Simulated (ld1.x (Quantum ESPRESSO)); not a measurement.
# mendelevium: excitation energies, all-electron against PAW

```json
{"Element": "mendelevium", "Generator": "ld1.x (Quantum ESPRESSO) 7.5", "Type": "PAW", "Functional": "PBEsol", "Relativity": "fully relativistic", "Frozen core": "[Xe] 4f14 5d10 6s2", "Valence charge": "21", "Reference configuration": "5f12 6p6 6d1 7s2 7p0", "Partial waves": "7s (bound): rcut 2.25, rcutus 3.15 bohr; 7s channel at 2.85 Ry: rcut 2.25, rcutus 3.15 bohr; 6p (bound): rcut 2.15, rcutus 2.75 bohr; 7p (bound, empty): rcut 2.15, rcutus 2.75 bohr; 6d (bound): rcut 2.10, rcutus 2.55 bohr; 6d channel at 2.65 Ry: rcut 2.10, rcutus 2.55 bohr; 5f (bound): rcut 0.85, rcutus 0.95 bohr; 5f channel at 3.8 Ry: rcut 0.85, rcutus 0.95 bohr", "Local potential": "all-electron potential smoothed inside 1.40 bohr (lloc = -2)", "Core correction": "Bessel-smoothed model core inside 0.90 bohr", "Augmentation charge": "PSQ, inside the norm-conserving radii"}
```

Open shells are filled in proportion to 2j + 1 (rel_dist='average').

Energies are relative to the spin-unpolarised reference configuration 5f12 6p6 6d1 7s2 7p0; without spin polarisation the order of configurations can differ from experiment. Not all tests gave a result: test run stopped at test 6 of 7 (negative rho). The frozen-core shift is the all-electron ΔE with the core orbitals held at their reference shape minus the fully relaxed ΔE.

```
valence configuration  charge  ΔE all-electron (eV)  error AE − PS (meV)  frozen-core shift (meV)
 5f13 6p6 6d0 7s2 7p0       0                -6.703                  +65                      +60
 5f13 6p6 6d0 7s0 7p0      +2                12.867                  +24                      +68
 5f12 6p6 6d0 7s0 7p0      +3                40.482                 +3.6                     +5.4
```

Question: What are ΔE and the potential's error for 5f13 6p6 6d1 7s0 7p0?

Answer: ΔE = 3.713 eV all-electron; the error (AE − PS) is +73 meV.

Question: What are ΔE and the potential's error for 5f13 6p6 6d0 7s1 7p0?

Answer: ΔE = 0.153 eV all-electron; the error (AE − PS) is +50 meV.

Levels in the configuration 5f13 6p6 6d1 7s0 7p0:

| level | all-electron (eV) | pseudo (eV) |
| --- | --- | --- |
| 5f j=5/2 | -12.530 | -12.721 |
| 5f j=7/2 | -10.389 | -10.580 |
| 6p j=1/2 | -43.639 | -43.813 |
| 6p j=3/2 | -28.095 | -28.272 |
| 6d j=3/2 | -6.026 | -6.065 |
| 6d j=5/2 | -5.442 | -5.471 |

The ghost test of this file was not conclusive.

The calculation behind this took 8.1 s on one thread (processor not recorded).
